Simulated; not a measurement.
The numbers below are computed, except where a source is named.
The lithium ion Li+, configuration 1s1.75 2p0.25 (fractional occupations, a model configuration). Code: a radial shooting solver on a logarithmic mesh with Libxc functionals. Model: non-relativistic Kohn-Sham, LDA (Slater exchange, Perdew-Wang correlation), spin-polarised, spherical densities, point nucleus; open shells are filled with parallel spins first.

Normalised radial functions P(r) = r R(r), r in bohr:

r        1s down   2p up  2p down
0.0475    0.3853  0.0022   0.0021
0.06489   0.4998  0.0041   0.0039
0.08864   0.6364  0.0073   0.0069
0.1211    0.7901  0.0131   0.0124
0.1654    0.9483  0.0230   0.0217
0.226     1.0878  0.0395   0.0374
0.3088    1.1754  0.0662   0.0628
0.4218    1.1737  0.1076   0.1021
0.5717    1.0612  0.1661   0.1581
0.781     0.8368  0.2472   0.2360
1.067     0.5510  0.3459   0.3314
1.458     0.2849  0.4483   0.4309
1.991     0.1068  0.5276   0.5092
2.721     0.0261  0.5441   0.5313
3.717     0.0035  0.4615   0.4641
5.078     0.0002  0.2947   0.3138
6.937     0.0000  0.1269   0.1476
9.477     0.0000  0.0322   0.0422

1s down: eigenvalue -64.814 eV, 0 radial nodes, <r> = 0.572 bohr, 90 % of the charge inside 1.03 bohr. 2p up: eigenvalue -7.012 eV, 0 radial nodes, <r> = 3.11 bohr, 90 % of the charge inside 5.03 bohr. 2p down (empty): eigenvalue -6.314 eV, 0 radial nodes, <r> = 3.25 bohr, 90 % of the charge inside 5.30 bohr.

Time and hardware: the run behind this took 0.04 s (wall time) on one thread of Arm Neoverse V2. The host was shared with other jobs.
